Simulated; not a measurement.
Results of a calculation; reference values are marked as such.
Question: Th+, 89 electrons, occupied as [Rn] 6d1 7s2. Level of theory: Dirac Kohn-Sham, PBE, spin-unpolarised, spherical densities, point nucleus; open shells fill j = l - 1/2 first (a radial shooting solver on a logarithmic mesh with Libxc functionals). Some entries of the table are withheld. Estimate them.

orbital  occ.  eigenvalue (hartree)  <r> (bohr)  <r^2> (bohr^2)
1s1/2       2             -4035.966     0.01409       0.0002780
2s1/2       2             -747.7667     0.05842        0.004113
2p1/2       2             -720.3593     0.04745        0.002849
2p3/2       4             -594.1296     0.05741        0.004017
3s1/2       2             -187.5656      0.1520         0.02660
3p1/2       2             -175.1586         (1)         0.02397
3p3/2       4             -146.2454         (2)         0.03013
3d3/2       4             -126.5163      0.1390         0.02268
3d5/2       6             -120.5872      0.1443         0.02432
4s1/2       2             -47.35021      0.3314          0.1241
4p1/2       2             -41.80692      0.3303          0.1243
4p3/2       4             -34.35550      0.3663          0.1525
4d3/2       4             -25.50217      0.3643          0.1530
4d5/2       6             -24.12487      0.3753          0.1621
4f5/2       6             -12.51385      0.3676          0.1589
4f7/2       8             -12.16274      0.3732          0.1635
5s1/2       2             -10.63098      0.6980          0.5446
5p1/2       2              -8.52400      0.7288             (3)
5p3/2       4              -6.81745      0.8078             (4)
5d3/2       4              -3.74220      0.9136          0.9480
5d5/2       6              -3.49112      0.9419           1.008
6s1/2       2              -1.94497       1.534           2.626
6p1/2       2              -1.33609       1.712           3.286
6p3/2       4              -1.04424       1.929           4.175
7s1/2       2              -0.36887       3.726           15.49
6d3/2       1              -0.36034       2.798           9.001
6d5/2       0              -0.33727       2.913           9.761

Answer: 
(1) 3p1/2 <r> (bohr): 0.1430
(2) 3p3/2 <r> (bohr): 0.1610
(3) 5p1/2 <r^2> (bohr^2): 0.5964
(4) 5p3/2 <r^2> (bohr^2): 0.7322

The run behind this took 0.29 s of wall time on one thread (processor not recorded).
